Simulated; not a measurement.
## Reading a saddle point

A first-order saddle point of C$_{3}$H$_{13}$NSi, singlet, PBE0-D4/def2-TZVP, with one imaginary mode of 965i cm⁻¹:

```
18
angstrom
Si -0.0982 0.7007 -0.0304
C 0.2972 -1.6926 0.0705
C -0.5184 0.4531 -1.8374
C -1.3180 0.4582 1.3688
H 0.0060 2.2232 -0.0200
H 1.3951 -0.5911 0.4047
N 1.7178 0.5048 0.4557
H 0.8562 -2.1892 -0.7347
H -0.7603 -1.8591 -0.1505
H 0.4970 -2.2534 0.9953
H -1.2236 1.2279 -2.1515
H 0.3872 0.5872 -2.4387
H -0.9264 -0.5314 -2.0623
H -0.7770 0.4035 2.3193
H -1.9941 1.3146 1.4282
H -1.8952 -0.4610 1.2718
H 1.9708 0.8955 1.3571
H 2.3838 0.8091 -0.2458
```

Basis: def2-TZVPP and def2-QZVPP; cores frozen in the correlated methods. Extrapolation: Hartree–Fock as exp(−7.88 √X), correlation as X^−2.97.

**Question.** Which contacts change along the imaginary mode, and what lies on either side? (A judgement: the text doesn't fix the answer.)

**Answer.** The calculation gives: The step is C₃H₁₀Si (C[SiH](C)C) + NH₃ → C₂H₉NSi (C[SiH](C)N) + CH₄, with the molecules in contact on both sides. Shortening one way: Si1–N7, C2–H6; lengthening the same way: Si1–C2, H6–N7.
| pair | one side (Å) | saddle (Å) | other side (Å) |
| --- | --- | --- | --- |
| Si1–N7 | 3.66 | 1.89 | 1.73 |
| C2–H6 | 4.01 | 1.59 | 1.09 |
| Si1–C2 | 1.87 | 2.43 | 4.23 |
| H6–N7 | 1.01 | 1.14 | 2.73 |

**Question.** Which side is lower, and how far does the saddle lie above each? (An estimate is asked for; the value comes from the calculation.)

**Answer.** The calculation gives: The side with Si1–N7, C2–H6 short is lower by 0.542 eV; the saddle lies 2.928 eV above it and 2.386 eV above the other (CCSD(T) at an estimated basis limit (MP2 extrapolated from triple and quadruple zeta, plus CCSD(T) − MP2 in triple zeta); electronic energies).

T1 diagnostic: at most 0.010.

For scale, one of the runs: CCSD(T)/def2-TZVPP, 348 basis functions, launched by `dft run in.yaml --threads 4 --pin off --events-out ev --progress --plain --max-ram 46080MiB --backend cuda --devices 0, --max-vram 37GiB`. Time: 6.5 s of wall clock on 4 CPU threads of an AMD EPYC 7R13 and a share of one NVIDIA H100; the host was shared. Peak host memory: 0.89 GiB.
